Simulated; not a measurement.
Reactions of C2H8BFSi (`B[SiH](C)CF`).

Computed with an electronic-structure code on PBE0-D4/def2-TZVP structures; ΔE is electronic, products minus reactants. CBS: MP2 limit from def2 TZ/QZ plus the TZ coupled-cluster correction, frozen cores. For Ge, Se outer-core shells are correlated without core-valence functions, which leaves a few kJ/mol of doubt a bond. Scalar relativity is left out up to krypton. Each species was taken in one conformer, which may not be the lowest.

(1) Order these by ΔE at CCSD(T)/CBS, lowest first. (An estimate is asked.)
A. `B[SiH](C)CF` + `O[SiH](F)F` → `C[SiH](O)CF` + `B[SiH](F)F`
B. `B[SiH](C)CF` + `O[SiH2][GeH2][F]` → `BO[SiH2][GeH2][F]` + `C[SiH2]CF`
C. `B[SiH](C)CF` + `BCN=C` → `BC(CF)N=C` + `B[SiH2]C`
D. `B[SiH](C)CF` + `OB[SiH3]` → `B[SiH2]BO` + `C[SiH2]CF`
E. `B[SiH](C)CF` + `[CH3][GeH]([OH])[SeH]` → `C[O][GeH]([CH3])[SeH]` + `B[SiH2]CF`
F. `B[SiH](C)CF` + `C=NC#CC` → `B[SiH](C)N=C` + `CC#CCF`
G. `B[SiH](C)CF` + `CN([SiH3])B[SiH3]` → `B[SiH](C)B[SiH3]` + `CN([SiH3])CF`

Largest T1 diagnostic: 0.016, for `B[SiH2]BO`.

Results:

(1) B (-38.1 kcal/mol), F (-19.3 kcal/mol), D (-2.1 kcal/mol), C (+2.4 kcal/mol), A (+8.0 kcal/mol), E (+24.2 kcal/mol), G (+37.1 kcal/mol).

Wall-clock times of runs on species here: PBE0-D4/def2-TZVP vibrational analysis (13 runs), 49 s to 6.1 min each. They ran on 2 to 4 threads of various Arm Neoverse and Intel Xeon processors (where recorded). Some shared hosts; development build.
